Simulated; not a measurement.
All-electron atom: Am in [Rn] 5f7 7s2 (the NIST ground configuration).

Calculated with a radial shooting solver on a logarithmic mesh with Libxc functionals: scalar-relativistic Kohn-Sham, PBE, spin-polarised, spherical densities, point nucleus; open shells are filled with parallel spins first (spin-orbit coupling, left out, can overturn this in heavy ions).

Energy parts (eV):
part                       energy
total                  -826971.98
kinetic                 988375.75
electron-nucleus      -2108154.24
Hartree                 306433.59
exchange-correlation    -13627.08

Orbitals (lengths in bohr, moments of r in powers of bohr; r(max) is where P^2 peaks):
orbital  occ.  eigenvalue (eV)    r(max)
1s down     1        -125660.6  0.007640
1s up       1        -125660.6  0.007640
2s up       1        -23785.19   0.04588
2s down     1        -23785.17   0.04588
2p up       3        -19507.20   0.03962
2p down     3        -19507.18   0.03962
3s up       1        -6065.987    0.1302
3s down     1        -6065.275    0.1302
3p up       3        -4888.676    0.1339
3p down     3        -4887.927    0.1339
3d up       5        -3923.113    0.1096
3d down     5        -3922.529    0.1096
4s up       1        -1573.291    0.2894
4s down     1        -1572.831    0.2894
4p up       3        -1189.527    0.3111
4p down     3        -1189.150    0.3111
4d up       5        -822.5986    0.3138
4d down     5        -822.1811    0.3138
4f up       7        -440.1220    0.2708
4f down     7        -439.4440    0.2709
5s up       1        -353.4242    0.5967
5s down     1        -351.1462    0.5958
5p up       3        -233.3817    0.6653
5p down     3        -230.3607    0.6638
5d up       5        -112.1396    0.7482
5d down     5        -108.4128    0.7453
6s up       1         -52.0489     1.263
6s down     1         -48.2692     1.268
6p up       3         -23.7955     1.523
6p down     3         -20.9809     1.542
7s up       1          -4.0466     3.381
5f up       7          -3.6908    0.9587
7s down     1          -3.5842     3.552
6d up       0          -1.4694     2.376
7p up       0          -0.9874     5.065
7p down     0          -0.8742     5.344
6d down     0          -0.7138     2.687
5f down     0          -0.0552    0.9577

The highest occupied level is 7s down at -3.584 eV. For comparison, the ionisation energy in NIST's Atomic Spectra Database is 5.974 eV (measured). In exact Kohn-Sham theory the highest level is minus the ionisation energy, but local and semilocal functionals leave it too shallow, through self-interaction and a potential that decays too fast; potentials with the right tail come closer. Summed over all electrons, <r^2> = 96.18 bohr^2, which gives a Langevin (diamagnetic) susceptibility term of -76.2 x 10^-6 cm^3/mol. Spin moment in Bohr magnetons: 7. The density falls to 0.001 e/bohr^3 at r = 5.19 bohr.

Run time: the calculation behind this needed 0.45 s of wall time on one thread (processor not recorded).
